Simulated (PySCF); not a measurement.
Isomers of C6H8Si, one GFN2-xTB conformer each. Single-point energies are computed at PBE0/pcSseg-1 (PySCF, gas phase, no added dispersion term), electronic only.

```json
{"SMILES": "C=C=CC#C[SiH2]C", "GFN2-xTB relative energy (kJ/mol)": "111.3"}
{"SMILES": "C=CC#CC(=C)[SiH3]", "GFN2-xTB relative energy (kJ/mol)": "70.4"}
{"SMILES": "C#CC1=C[SiH2]CC1", "GFN2-xTB relative energy (kJ/mol)": "0.0"}
{"SMILES": "[SiH3][C@]12C=C[C@H]1C=C2", "GFN2-xTB relative energy (kJ/mol)": "43.8"}
```

Conformers: `[CH:1]#[C:2][C:3]1=[CH:4][SiH2:5][CH2:6][CH2:7]1` with C3–C4–Si5–C6 8°, C4–Si5–C6–C7 -15°, Si5–C6–C7–C3 18°, C2–C3–C7–C6 168°.

Q: What does PBE0/pcSseg-1 give for the same structures?

A: 
| SMILES | PBE0/pcSseg-1 E (Eh) | PBE0/pcSseg-1 (kJ/mol) | GFN2-xTB (kJ/mol) | point group |
| --- | --- | --- | --- | --- |
| C#CC1=C[SiH2]CC1 | -522.41308 | 0.0 | 0.0 | C1 |
| C=C=CC#C[SiH2]C | -522.38256 | 80.1 | 111.3 | Cs |
| C=CC#CC(=C)[SiH3] | -522.37792 | 92.3 | 70.4 | C1 |
| [SiH3][C@]12C=C[C@H]1C=C2 | -522.36632 | 122.8 | 43.8 | Cs |

Both levels put the same isomer lowest; measured from each level's own lowest isomer, the values differ by up to 79.0 kJ/mol ([SiH3][C@]12C=C[C@H]1C=C2: 43.8 against 122.8). As drawn, the lowest has a C≡C bond, which the highest lacks; the highest has a four-membered ring, which the lowest lacks.

Q: Which frontier levels, dipoles and rotational constants go with these structures?

A: 
| SMILES | HOMO (eV, PBE0/pcSseg-1) | LUMO (eV) | dipole (D) | A, B, C (MHz) |
| --- | --- | --- | --- | --- |
| C#CC1=C[SiH2]CC1 | -7.04 | -1.06 | 0.55 | 5529, 1386, 1142 |
| C=C=CC#C[SiH2]C | -6.97 | -0.95 | 1.25 | 5441, 762.7, 680.1 |
| C=CC#CC(=C)[SiH3] | -6.66 | -1.46 | 0.33 | 5076, 906.9, 787.4 |
| [SiH3][C@]12C=C[C@H]1C=C2 | -7.02 | -0.41 | 0.48 | 3864, 2057, 1671 |

Timing: 4 timed runs behind this (PBE0/pcSseg-1 NMR shielding; inputs of 15 atoms) took 21 to 40 s of wall time each, on one thread of Arm Neoverse N1 or Arm Neoverse V2. The hosts were shared, so the times are rough.
